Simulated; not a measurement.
Values are calculated unless marked as measured or tabulated.
The nobelium ion No2+, configuration [Rn] 5f14. Level of theory: scalar-relativistic Kohn-Sham, PBE, spin-unpolarised, spherical densities, point nucleus; hard spherical wall at 12 bohr (a radial shooting solver on a logarithmic mesh with Libxc functionals).

Normalised radial functions P(r) = r R(r), r in bohr:

r	5p	5f	7s
0.0006708	0.0047	0.0000	0.0269
0.0007871	0.0060	0.0000	0.0295
0.0009237	0.0077	0.0000	0.0322
0.001075	0.0098	0.0000	0.0348
0.001262	0.0125	0.0000	0.0377
0.001481	0.0160	0.0000	0.0407
0.001724	0.0203	0.0000	0.0434
0.002023	0.0259	0.0000	0.0462
0.002374	0.0331	0.0000	0.0487
0.002764	0.0416	0.0000	0.0507
0.003244	0.0529	0.0000	0.0522
0.003806	0.0670	0.0000	0.0529
0.004431	0.0835	0.0000	0.0525
0.0052	0.1048	0.0000	0.0506
0.006102	0.1308	0.0000	0.0469
0.007104	0.1603	0.0001	0.0413
0.008337	0.1968	0.0001	0.0331
0.009783	0.2387	0.0002	0.0221
0.01139	0.2830	0.0004	0.0092
0.01337	0.3326	0.0007	-0.0068
0.01568	0.3823	0.0013	-0.0245
0.01826	0.4250	0.0022	-0.0418
0.02143	0.4584	0.0038	-0.0585
0.02515	0.4709	0.0065	-0.0713
0.02927	0.4534	0.0106	-0.0769
0.03435	0.3933	0.0176	-0.0731
0.04031	0.2820	0.0286	-0.0568
0.04693	0.1267	0.0447	-0.0294
0.05507	-0.0800	0.0697	0.0096
0.06463	-0.3062	0.1058	0.0528
0.07524	-0.5002	0.1529	0.0881
0.08829	-0.6281	0.2173	0.1071
0.1036	-0.6208	0.2961	0.0964
0.1206	-0.4542	0.3799	0.0547
0.1416	-0.1185	0.4670	-0.0153
0.1661	0.3117	0.5360	-0.0908
0.1934	0.6890	0.5644	-0.1398
0.2269	0.9037	0.5324	-0.1395
0.2663	0.8127	0.4189	-0.0751
0.31	0.4209	0.2309	0.0301
0.3638	-0.2148	-0.0381	0.1439
0.4269	-0.8838	-0.3465	0.2058
0.497	-1.3540	-0.6320	0.1799
0.5833	-1.5425	-0.8753	0.0621
0.6845	-1.4122	-1.0219	-0.1064
0.7968	-1.0967	-1.0598	-0.2506
0.9351	-0.7125	-1.0064	-0.3246
1.097	-0.3914	-0.8865	-0.2862
1.278	-0.1887	-0.7413	-0.1503
1.499	-0.0730	-0.5821	0.0629
1.759	-0.0230	-0.4346	0.2967
2.048	-0.0062	-0.3143	0.4899
2.403	-0.0012	-0.2124	0.6236
2.82	-0.0002	-0.1355	0.6659
3.283	0.0000	-0.0831	0.6217
3.853	0.0000	-0.0456	0.5055
4.522	0.0000	-0.0224	0.3557
5.264	0.0000	-0.0101	0.2210
6.177	0.0000	-0.0038	0.1139
7.249	0.0000	-0.0012	0.0488
8.439	0.0000	-0.0003	0.0179
9.904	0.0000	-0.0001	0.0048

5p: eigenvalue -317.44 eV, 3 radial nodes at r = 0.0519, 0.148, 0.346 bohr, <r> = 0.621 bohr, 90 % of the charge inside 0.882 bohr. 5f: eigenvalue -20.928 eV, 1 radial node at r = 0.356 bohr, <r> = 1.05 bohr, 90 % of the charge inside 1.69 bohr. 7s (empty): eigenvalue -16.158 eV, 6 radial nodes at r = 0.0125, 0.0531, 0.137, 0.298, 0.620, 1.43 bohr, <r> = 3.13 bohr, 90 % of the charge inside 4.48 bohr.

Time and hardware: the run behind this took 0.2 s of wall time on one thread (processor not recorded).
